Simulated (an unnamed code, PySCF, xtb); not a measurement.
Reaction R1 + R2 → 2 P1, each structure at its B3LYP-D3(BJ)/def2-SVP stationary point, reached from a drawn start (curvature not checked).
P1: C3H10OSi (SMILES C[Si](C)(C)O), charge 0, multiplicity 1.
R1: H2O (SMILES O), charge 0, multiplicity 1.
R2, C6H18OSi2 (SMILES C[Si](C)(C)O[Si](C)(C)C) (charge 0, multiplicity 1):
```xyz
27

C     -2.19279     1.01470    -2.03137
Si    -1.49817     0.18047    -0.50153
C     -2.35036     0.82033     1.04857
C     -1.69040    -1.68959    -0.61779
O      0.12636     0.55966    -0.42134
Si     1.55952     0.09126     0.29697
C      2.76469     1.51836     0.12434
C      2.21086    -1.43816    -0.58342
C      1.24208    -0.29602     2.11269
H     -3.27205     0.81707    -2.13961
H     -1.68625     0.65138    -2.94016
H     -2.04958     2.10614    -1.97928
H     -3.43478     0.62218     1.02143
H     -1.94097     0.33872     1.95138
H     -2.20675     1.90825     1.15207
H     -2.75075    -1.97935    -0.70423
H     -1.28014    -2.18677     0.27681
H     -1.15815    -2.08582    -1.49788
H      2.37963     2.41975     0.62803
H      3.74352     1.27117     0.56747
H      2.92421     1.76772    -0.93718
H      3.17733    -1.76239    -0.16300
H      2.35821    -1.23736    -1.65715
H      1.50312    -2.27795    -0.49140
H      2.17288    -0.57998     2.63108
H      0.81772     0.57807     2.63303
H      0.53090    -1.13160     2.22148
```

```csv
level,reaction energy (kJ/mol),"minus MP2/CBS(cc-pV(T+d)Z, cc-pV(Q+d)Z) + ΔCCSD(T)/cc-pV(D+d)Z"
GFN2-xTB,7.9,-19.6
HF/cc-pV(D+d)Z,15.5,-12.0
HF/cc-pV(T+d)Z,14.4,-13.1
HF/cc-pV(Q+d)Z,16.2,-11.3
SVWN5/def2-TZVPP,15.8,-11.7
PBE-D4/def2-TZVPP,21.8,-5.7
BLYP/def2-TZVPP,5.9,-21.6
BLYP-D3(BJ)/def2-TZVPP,26.0,-1.5
BLYP-D4/def2-TZVPP,27.2,-0.4
r2SCAN-D4/def2-TZVPP,21.8,-5.7
B3LYP/def2-TZVPP,10.3,-17.3
B3LYP-D4/def2-TZVPP,28.6,1.0
PBE0-D4/def2-TZVPP,24.9,-2.6
M06-2X/def2-TZVPP,22.5,-5.0
wB97X-V/def2-TZVPP,23.2,-4.3
wB97M-V/def2-TZVPP,23.2,-4.3
SCS-MP2/cc-pV(D+d)Z,19.5,-8.0
SCS-MP2/cc-pV(Q+d)Z,23.8,-3.7
CCSD(T)/cc-pV(D+d)Z,22.0,-5.5
"MP2/CBS(cc-pV(T+d)Z, cc-pV(Q+d)Z) + ΔCCSD(T)/cc-pV(D+d)Z",27.5,0.0
```

 The comparison column counts from a level with limits of its own.

P less R. No zero-point or thermal terms. One arrangement of each flexible species, with no search for the lowest.

Cores are frozen in the correlated methods. CBS: X⁻³ extrapolation of the correlation energy, Hartree–Fock from the larger set.

Codes used: unnamed code (Gaussian orbitals); PySCF for M06-2X and the D3/D4 terms; xtb for the GFN methods. Each number belongs to the level named beside it.

The unnamed code is a quantum-chemistry and plane-wave program.
